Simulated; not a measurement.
Reactions of disiloxane.

Isolated molecules relaxed with PBE0-D4/def2-TZVP; ΔE leaves out vibrations. CBS: MP2 limit from def2 TZ/QZ plus the TZ coupled-cluster correction, frozen cores. This one scheme is used for every species. Double bonds are as drawn, so ΔE can hold a change between cis and trans. DFT in def2-TZVPP. No spin–orbit coupling; open shells (•) take unrestricted orbitals. For Se outer-core shells are correlated without core-valence functions, which leaves a few kJ/mol of doubt a bond. Scalar relativity is left out up to krypton. Each species was taken in one conformer, which may not be the lowest.

```
                                                                reaction  PBE0-D4 (eV)  B2PLYP (eV)  CCSD(T)/CBS(def2) (eV)
               `[SiH3]O[SiH3]` + `C=NC=N` → `C=N/C=N/[SiH3]` + `O[SiH3]`          0.61         0.68                    0.69
                     `[SiH3]O[SiH3]` + `CSBO` → `CSBO[SiH3]` + `O[SiH3]`          0.17         0.18                    0.16
                 `[SiH3]O[SiH3]` + `CC(N)S` → `CC(S)N[SiH3]` + `O[SiH3]`          0.45         0.54                    0.51
  `[SiH3]O[SiH3]` + `[BH2][AlH][OH]` → `[BH2][AlH][O][SiH3]` + `O[SiH3]`         -0.04        -0.04                   -0.03
             `[SiH3]O[SiH3]` + `C=C(S)Cl` → `C=C(Cl)S[SiH3]` + `O[SiH3]`          0.40         0.57                    0.50
`[SiH3]O[SiH3]` + `[NH2][AlH][SeH]` → `[SiH3][NH][AlH][SeH]` + `O[SiH3]`          0.46         0.55                    0.51
                                       `[SiH3]O[SiH3]` → `O[SiH2][SiH3]`          0.94         1.19                    1.15
                                  `[SiH3]O[SiH3]` → `O[SiH3]` + `[SiH2]`          3.55         3.51                    3.52
   `[SiH3]O[SiH3]` + `N=C[O][AlH2]` → `[AlH2][O]/C=N\[SiH3]` + `O[SiH3]`          0.55         0.62                    0.62
             `[SiH3]O[SiH3]` + `F[C](F)F`• → `[SiH2]O[SiH3]`• + `FC(F)F`         -0.68        -0.64                   -0.68
```

Largest T1 diagnostic: 0.015, for `N=C[O][AlH2]`.

Wall times of runs on species here (3 to 14 atoms): PBE0-D4/def2-TZVPP single point (21 runs), 0.25 to 8 s each on 2 to 4 threads; PBE0-D4/def2-TZVP relaxation (21 runs), 1.3 s to 1.9 min each on 2 to 4 threads; CCSD(T)/def2-TZVPP single point (21 runs), 0.35 s to 9 min each on 2 to 4 threads, plus one NVIDIA H100 GPU for one of the runs; PBE0-D4/def2-TZVP vibrational analysis (16 runs), 0.9 s to 3.2 min each on 2 to 4 threads. They ran on various AMD EPYC, Arm Neoverse and Intel Xeon processors (where recorded). Some hosts and some GPUs were shared, so the times are rough. The program was a development build.
